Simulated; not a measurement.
Reactions of C4H10S, SMILES `CCC(C)S`.

Gas-phase electronic energies from the program, PBE0-D4/def2-TZVP geometries. CCSD(T)/CBS adds triple-zeta CCSD(T) − MP2 to the extrapolated MP2 energy (def2 sets, frozen cores). This one scheme is used for every species. Double bonds are as drawn, so ΔE can hold a change between cis and trans. DFT in def2-TZVPP. Each species was taken in one conformer, which may not be the lowest.

```json
{"reaction": "`CCC(C)S` + `C[Si]S` → `C[Si]SC` + `CC(C)S`", "PBE-D4 (kJ/mol)": "2", "HF/CBS(def2) (kJ/mol)": "9", "CCSD(T)/CBS(def2) (kJ/mol)": "8"}
{"reaction": "`CCC(C)S` + `C/C=C/C` → `C/C=C(/C)CC` + `CCS`", "PBE-D4 (kJ/mol)": "-1", "HF/CBS(def2) (kJ/mol)": "2", "CCSD(T)/CBS(def2) (kJ/mol)": "2"}
{"reaction": "`CCC(C)S` + CH₃OH → `COC(C)S` + `CC`", "PBE-D4 (kJ/mol)": "8", "HF/CBS(def2) (kJ/mol)": "9", "CCSD(T)/CBS(def2) (kJ/mol)": "19"}
{"reaction": "`CCC(C)S` + `C1=CN1` → `CC1=CN1` + `CCCS`", "PBE-D4 (kJ/mol)": "-32", "HF/CBS(def2) (kJ/mol)": "-35", "CCSD(T)/CBS(def2) (kJ/mol)": "-22"}
{"reaction": "`CCC(C)S` + `N=C=C=O` → `CN=C=C=O` + `CCCS`", "PBE-D4 (kJ/mol)": "10", "HF/CBS(def2) (kJ/mol)": "7", "CCSD(T)/CBS(def2) (kJ/mol)": "21"}
{"reaction": "`CCC(C)S` + `CC(N)F` → `CNC(C)F` + `CC(C)S`", "PBE-D4 (kJ/mol)": "27", "HF/CBS(def2) (kJ/mol)": "22", "CCSD(T)/CBS(def2) (kJ/mol)": "30"}
{"reaction": "`CCC(C)S` + NH₃ → `CCN` + `CCS`", "PBE-D4 (kJ/mol)": "38", "HF/CBS(def2) (kJ/mol)": "22", "CCSD(T)/CBS(def2) (kJ/mol)": "45"}
```

Largest T1 diagnostic: 0.019, for `N=C=C=O`.

Wall times of runs on species here (4 to 18 atoms): PBE-D4/def2-TZVPP single point (19 runs), 0.75 to 11 s each on 2 to 4 threads, plus one NVIDIA H100 GPU for one of the runs; PBE0-D4/def2-TZVP vibrational analysis (15 runs), 7.5 s to 4.6 min each on 2 to 4 threads. They ran on various AMD EPYC, Arm Neoverse and Intel Xeon processors (where recorded). Some hosts and some GPUs were shared with other jobs. The program was a development build.
